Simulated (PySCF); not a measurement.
**Frontier levels across methods**

Compound: Br2Cl2Si.
Geometry (PBE0-D3(BJ)/def2-SVP, Å), atoms numbered from 1 in this order:
```
atom  x, y, z in Å
Cl1   -1.055    0.101    1.757
Si2    0.008   -0.012    0.019
Cl3    1.694   -1.114    0.342
Br4   -1.205   -0.980   -1.534
Br5    0.575    2.011   -0.617
```

Basis pcSseg-2 throughout (PySCF), one geometry. Isolated species at its PBE0-D3(BJ)/def2-SVP geometry, gas phase. The calculation is non-relativistic, for bromine too.

Task: How do the orbital energies, the gap and the dipole change with the method?

Result: 
```json
{"method": "BLYP", "kind": "GGA", "HOMO (eV)": "-7.42", "LUMO (eV)": "-2.25", "gap (eV)": "5.17", "μ (D)": "0.31", "SCF cycles": "13"}
{"method": "B97-D", "kind": "GGA", "HOMO (eV)": "-7.60", "LUMO (eV)": "-2.29", "gap (eV)": "5.31", "μ (D)": "0.30", "SCF cycles": "12"}
{"method": "PBE", "kind": "GGA", "HOMO (eV)": "-7.61", "LUMO (eV)": "-2.35", "gap (eV)": "5.27", "μ (D)": "0.32", "SCF cycles": "13"}
{"method": "OPBE", "kind": "GGA", "HOMO (eV)": "-7.67", "LUMO (eV)": "-2.19", "gap (eV)": "5.48", "μ (D)": "0.33", "SCF cycles": "13"}
{"method": "KT2", "kind": "GGA", "HOMO (eV)": "-7.70", "LUMO (eV)": "-2.50", "gap (eV)": "5.20", "μ (D)": "0.34", "SCF cycles": "12"}
{"method": "KT3", "kind": "GGA", "HOMO (eV)": "-7.71", "LUMO (eV)": "-2.41", "gap (eV)": "5.30", "μ (D)": "0.36", "SCF cycles": "12"}
{"method": "BP86", "kind": "GGA", "HOMO (eV)": "-7.72", "LUMO (eV)": "-2.46", "gap (eV)": "5.26", "μ (D)": "0.30", "SCF cycles": "13"}
{"method": "LDA", "kind": "LDA", "HOMO (eV)": "-7.78", "LUMO (eV)": "-2.62", "gap (eV)": "5.16", "μ (D)": "0.29", "SCF cycles": "13"}
{"method": "B3LYP", "kind": "global hybrid", "HOMO (eV)": "-8.63", "LUMO (eV)": "-1.68", "gap (eV)": "6.95", "μ (D)": "0.32", "SCF cycles": "12"}
{"method": "PBE0", "kind": "global hybrid", "HOMO (eV)": "-8.92", "LUMO (eV)": "-1.42", "gap (eV)": "7.50", "μ (D)": "0.33", "SCF cycles": "12"}
{"method": "mPW1PW91", "kind": "global hybrid", "HOMO (eV)": "-8.94", "LUMO (eV)": "-1.44", "gap (eV)": "7.50", "μ (D)": "0.32", "SCF cycles": "12"}
{"method": "HF", "kind": "Hartree–Fock", "HOMO (eV)": "-11.87", "LUMO (eV)": "2.34", "gap (eV)": "14.20", "μ (D)": "0.31", "SCF cycles": "10"}
```

The HOMO spans 4.44 eV, from BLYP down to HF, and the gap runs from 5.16 eV (LDA) to 14.20 eV (HF). Over the methods BLYP (0 %), B97-D (0 %), PBE (0 %), OPBE (0 %), KT2 (0 %), KT3 (0 %), BP86 (0 %), LDA (0 %), B3LYP (20 %), PBE0 (25 %), mPW1PW91 (25 %), HF (100 %), a straight line through the gap against the share of exact exchange rises by 0.89 eV for each 10 % (correlation coefficient 0.999). The dipole ranges from 0.29 D (LDA) to 0.36 D (KT3). This basis has no diffuse functions.

The vertical ΔSCF ionisation energy at B3LYP/def2-SVPD is 10.74 eV; −ε(HOMO) comes closest to it with HF (11.87 eV).

Time and hardware: 13 timed runs behind this (inputs of 5 atoms) took 28 s to 2 min of wall time each (median 38 s), on one thread of Arm Neoverse V1 (where recorded). Among them: HF/pcSseg-2 NMR shielding, 28 s; mPW1PW91/pcSseg-2 NMR shielding, 36 s; KT2/pcSseg-2 NMR shielding, 38 s; B97-D/pcSseg-2 NMR shielding, 38 s; PBE/pcSseg-2 NMR shielding, 40 s; TDDFT B3LYP/def2-SVPD, 2 min. The times give a sense of scale, and aren't a controlled comparison. Some hosts were shared with other jobs, which can slow a run.
